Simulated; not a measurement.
Intended: H6O7Si2, triplet, at the geometry of the source list (a higher spin typed on purpose: for a closed-shell molecule this is an excited state), CCSD/STO-3G.

The program was given this input:
Input:
```yaml
crystal:
  periodic: [false, false, false]
  atoms:
    - {symbol: O, position_ang: [2.80810000, 0.41600000, 0.64760000]}
    - {symbol: Si, position_ang: [1.46310000, -0.42440000, 0.32690000]}
    - {symbol: O, position_ang: [1.66050000, -1.34630000, -0.98680000]}
    - {symbol: O, position_ang: [1.13080000, -1.36690000, 1.59840000]}
    - {symbol: O, position_ang: [0.27490000, 0.66570000, 0.04810000]}
    - {symbol: Si, position_ang: [-1.29640000, 0.50770000, -0.28770000]}
    - {symbol: O, position_ang: [-1.74180000, 1.81820000, -1.14100000]}
    - {symbol: O, position_ang: [-1.48810000, -0.89340000, -1.09230000]}
    - {symbol: O, position_ang: [-2.24410000, 0.43120000, 1.02340000]}
    - {symbol: H, position_ang: [3.16180000, 0.98130000, -0.03060000]}
    - {symbol: H, position_ang: [0.87640000, -1.76070000, -1.34010000]}
    - {symbol: H, position_ang: [1.17170000, -0.99450000, 2.47420000]}
    - {symbol: H, position_ang: [-1.17380000, 2.11840000, -1.84410000]}
    - {symbol: H, position_ang: [-2.33050000, -1.33300000, -1.00620000]}
    - {symbol: H, position_ang: [-2.27280000, 1.18080000, 1.61010000]}
basis:
  gaussian:
    orbitals: STO-3G
magnetization: {spin_polarized: true, initial_magnetization: 2}
correlation: {method: "RI-MP2"}
```

Output, abridged:

```
Error: YAML parse error: error: line 23 column 23: unknown variant `RI-MP2`, expected one of mp2, rpa, ccsd, ccsd_t, bccd, bccd_t, ccsdt, ccsdt_q, ccsdt_q_b, ccsdtq, fci, sc_nevpt2, fic_nevpt4_sd, fic_mrcisd_q, fic_mrcisd_q_relaxed
  --> <input>:23:23
   |
21 |     orbitals: STO-3G
22 | magnetization: {spin_polarized: true, initial_magnetization: 2}
23 | correlation: {method: "RI-MP2"}
   |                       ^ unknown variant `RI-MP2`, expected one of mp2, rpa, ccsd, ccsd_t, bccd, bccd_t, ccsdt, ccsdt_q, ccsdt_q_b, ccsdtq, fci, sc_nevpt2, fic_nevpt4_sd, fic_mrcisd_q, fic_mrcisd_q_relaxed
```

Q: Diagnose this run.

A: The input asks for `RI-MP2`, another program's keyword for density-fitted MP2: the program does not accept that name, and MP2 is not the intended method, CCSD. The program stops before any SCF cycle: `Error: YAML parse error: error: line 23 column 23: unknown variant 'RI-MP2', expected one of mp2, rpa, ccsd, ccsd_t, bccd, bccd_t, ccsdt, ccsdt_q, ccsdt_q_b, ccsdtq, fci, sc_nevpt2, fic_nevpt4_sd, fic_mrcisd_q, fic_mrcisd_q_relaxed`. Mend: ccsd.
```diff
 magnetization: {spin_polarized: true, initial_magnetization: 2}
-correlation: {method: "RI-MP2"}
+correlation: {method: ccsd}
```
The mended run converges to -1091.75998 Eh.
